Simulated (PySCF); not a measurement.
All of these have the formula C3H5Cl3OSi. The calculation used PySCF, TDDFT B3LYP/def2-SVPD, vertical, gas phase, core orbitals frozen in the response. Geometries: GFN2-xTB; one conformer of each isolated species. Triplets are in the Tamm–Dancoff approximation.

Question: Rank by computed lowest singlet excitation energy, highest first.
A. `C[Si@H](C=O)C(Cl)(Cl)Cl`
B. `O=C[C@H]([SiH3])C(Cl)(Cl)Cl`
C. `[SiH3]O/C(=C/Cl)C(Cl)Cl`
D. `O=C([SiH3])CC(Cl)(Cl)Cl`

Answer: C (5.25 eV), B (4.24 eV), D (3.35 eV), A (3.21 eV).

```csv
SMILES,S1 (eV),HOMO (eV),α (au),f (S1),LUMO (eV),S1 mainly
[SiH3]O/C(=C/Cl)C(Cl)Cl,5.25,-6.91,110.1,0.010,-1.29,H→L+1 (97%)
O=C[C@H]([SiH3])C(Cl)(Cl)Cl,4.24,-7.67,106.6,0.001,-1.74,H→L (82%)
O=C([SiH3])CC(Cl)(Cl)Cl,3.35,-7.15,107.4,0.001,-2.18,H→L (96%)
C[Si@H](C=O)C(Cl)(Cl)Cl,3.21,-7.13,107.4,0.001,-2.19,H→L (98%)
```

H and L stand for HOMO and LUMO.

- `[SiH3]O/C(=C/Cl)C(Cl)Cl`: Löwdin shares by element: HOMO carbon 47% or more, chlorine 24% or more, oxygen 18%; LUMO carbon 56%, chlorine 13% or more (atoms not listed hold the other 31%).
- `O=C[C@H]([SiH3])C(Cl)(Cl)Cl`: Löwdin shares by element: HOMO oxygen 59%, carbon 25% or more, hydrogen 8% or more; LUMO carbon 35% or more, oxygen 23%, chlorine 14% or more (atoms not listed hold the other 29%).
- `O=C([SiH3])CC(Cl)(Cl)Cl`: S1 has the pattern of n→π* at C=O.
- `C[Si@H](C=O)C(Cl)(Cl)Cl`: S1 has the pattern of n→π* at C=O.

Run times: 4 timed runs behind this (TDDFT B3LYP/def2-SVPD; inputs of 13 atoms) took 41 s to 1.7 min of wall time each, on one thread of Arm Neoverse N1 or Arm Neoverse V2. The hosts were shared with other jobs.
